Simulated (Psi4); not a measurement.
Br₃Pb, charge -1, singlet, at a GFN2-xTB geometry (such geometries of metal compounds can be far from the true shape) (core potentials on Pb) (a gas-phase anion).

Input for Psi4:
```
memory 2 GB

molecule {
-1 1
  Pb    0.00381371   -0.00015158    0.64375725
  Br    0.60057734   -2.35520043   -0.50687391
  Br    1.73497476    1.70048433   -0.51263926
  Br   -2.34448708    0.65507125   -0.48871810
}

set basis def2-tzvp

energy('b3lyp')
print_variables()
```

Problem. Estimate the total energy that Psi4 with B3LYP/def2-TZVP returns for this input.

Solution. -7915.7797 Eh

Problem. Estimate the nuclear repulsion energy that B3LYP/def2-TZVP returns for this input.

Solution. 916.5127 Eh

Problem. What is the computed number of basis functions (B3LYP/def2-TZVP)?

Solution. 194
